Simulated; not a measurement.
Values are calculated unless marked as measured or tabulated.
The nuclear charge of the seaborgium ion Sg2+ is varied continuously with 104 electrons held in [Rn] 5f14 6d3 7s1. Code: a radial shooting solver on a logarithmic mesh with Libxc functionals. Model: Dirac Kohn-Sham, PBE, spin-unpolarised, spherical densities, finite nucleus; open shells are shared between the two j in proportion to 2j + 1; Fermi nuclear charge, rms radius 5.97 fm (estimated from 0.836 A^(1/3) + 0.57 fm). By the Hellmann-Feynman theorem dE/dZ = E(electron-nucleus)/Z, the electronic potential at the nucleus (averaged over a nucleus of fixed radius).

Z       E (hartree)  E(electron-nucleus)/Z (hartree)   HOMO  e(HOMO) (eV)  <r> HOMO (bohr)
105.5   -40229.1824                         -1025.89  6d5/2       -14.127            2.251
105.75  -40486.2811                         -1030.91  6d5/2       -16.731            2.180
106     -40744.6380                         -1035.95  6d5/2       -19.449            2.117
106.25  -41004.2601                         -1041.03  6d5/2       -22.274            2.060
106.5   -41265.1544                         -1046.13  6d5/2       -25.202            2.009
106.75  -41527.3280                         -1051.26  6d5/2       -28.226            1.963
107     -41790.7884                         -1056.43  6d5/2       -31.344            1.920

The central difference of E at Z = 106 is -1035.958 hartree, to compare with the third column; the second derivative is -20.2 hartree.

Run times: 7 timed runs behind this took 0.28 s of wall time each, on one thread (processor not recorded).
